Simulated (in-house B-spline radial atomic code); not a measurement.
## The nobelium ion No⁸⁺: [Rn] 5f8

Computed with an all-electron radial atomic-structure program (B-spline basis): Dirac-Kohn-Sham B3LYP, spherical fractional occupations, Fermi nucleus of rms radius 5.89892 fm.

Screening seen three ways: the hydrogenic charge with the same mean radius, Z_r = [3n² - l(l+1)]/(2<r>), the one with the same energy, Z_e = n√(-2ε), and Slater's rules. Values are occupation-weighted means over j. An effective charge above Z reflects the relativistic contraction of the inner shells.

```
shell  electrons   ε (eV)  <r> (bohr)     Z_r     Z_e  Slater
   1s          2  -149790     0.01162  129.06  104.93  101.70
   2s          2   -29295     0.04784  125.41   92.80   97.85
   2p          6   -24070     0.04585  109.06   84.12   97.85
   3s          2  -7751.3      0.1253  107.72   71.61   90.75
   3p          6  -6304.2      0.1308   95.58   64.58   90.75
   3d         10  -4956.5      0.1216   86.34   57.26   80.85
   4s          2  -2198.2        0.27   88.90   50.84   74.25
   4p          6    -1718      0.2927   78.59   44.95   74.25
   4d         10  -1220.1      0.3055   68.74   37.88   62.85
   4f         14  -766.67      0.2947   61.08   30.03   51.45
   5s          2  -617.97      0.5449   68.81   33.70   44.35
   5p          6  -458.75      0.6118   59.66   29.03   44.35
   5d         10  -286.47      0.7036   49.04   22.94   30.85
   6s          2  -187.28       1.121   48.17   22.26   17.45
   6p          6  -141.46       1.314   40.32   19.35   17.45
   5f          8  -134.12      0.8857   35.56   15.70   21.55
```

The least bound orbital is 5f7/2 at -132.8 eV, while the most diffuse is 6p3/2 (<r> = 1.372 bohr against 0.8929 bohr): energy order and size order differ.

Spin-orbit splittings of the orbital energies (j = l + 1/2 above j = l - 1/2 when positive): 2p 6487 eV, 3p 1537 eV, 3d 290.2 eV, 4p 422.3 eV, 4d 74.16 eV, 4f 20.81 eV, 5p 112.7 eV, 5d 17.06 eV, 6p 24.62 eV, 5f 3.083 eV.

For the 1s electron the small component carries 16.3 % of the norm, the zero-frequency Breit interaction raises the level by 739.7 eV, self-energy by 541.6 eV, and vacuum polarisation lowers it by 159.4 eV.

Caution: exact exchange at fractional occupations of open shells leaves self-interaction of up to several eV.

The calculation behind this took 2.5 s of wall time on one thread (processor not recorded).
